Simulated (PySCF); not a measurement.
NMR parameters of (Cl2Al-mu-I)2

(Cl2Al-mu-I)2, Al2Cl4I2.

Geometry:
```
atom   x (Å)   y (Å)   z (Å)
 Al1  -1.247  -0.286   1.168
 Cl2  -1.308  -1.834   2.574
 Cl3  -2.765   1.152   1.103
  I4   1.087   0.932   1.348
 Al5   1.289   0.240  -1.188
 Cl6   0.968   1.936  -2.369
 Cl7   2.988  -0.947  -1.469
  I8  -0.874  -1.279  -1.250
```

GIAO calculations in PySCF 2.14 on the PBE0-D3(BJ)/def2-SVP structure: isolated species, scalar relativity only through the core potential, equivalent atoms averaged; basis pcSseg-1 (pcSseg-2 on Al, def2-TZVP on I).

Problem. Give the isotropic shieldings (ppm) with B3LYP, PBE, PBE0.

Solution. 
```csv
atoms,environment,B3LYP,PBE,PBE0
Cl2/Cl3/Cl6/Cl7,chlorine bonded to Al,843,814,856
Al1/Al5,"aluminium bonded to 2 Cl, 2 I",434.8,432.2,446.0
HOMO–LUMO gap (eV),–,6.27,4.74,6.73
```

Problem. And the chemical shifts, against references computed in the same way?

Solution. 
```json
{"atoms": "Cl2/Cl3/Cl6/Cl7", "nucleus, reference": "35Cl, HCl", "B3LYP": "88", "PBE": "120", "PBE0": "87"}
{"atoms": "Al1/Al5", "nucleus, reference": "27Al, [Al(H2O)6]3+", "B3LYP": "136.4", "PBE": "128.6", "PBE0": "130.2"}
```

Problem. Which part of the shielding of Cl2/Cl3/Cl6/Cl7 depends on the functional?

Solution. Diamagnetic: B3LYP 1148, PBE 1148, PBE0 1148 ppm; paramagnetic: B3LYP -305, PBE -334, PBE0 -292 ppm. The diamagnetic part, set mainly by inner electrons, hardly moves; the paramagnetic part goes with low-lying magnetically allowed excitations and carries the spread.

I is described by an effective core potential, so it has no shielding of its own here; spin–orbit effects on the atoms bonded to it, which can be large, are absent, and the values of these neighbours are rough.

Cost: 3 timed runs behind this (inputs of 8 atoms) needed 82 to 92 s of wall time each, on one thread of Arm Neoverse V1. The hosts were shared with other jobs, which can slow a run.
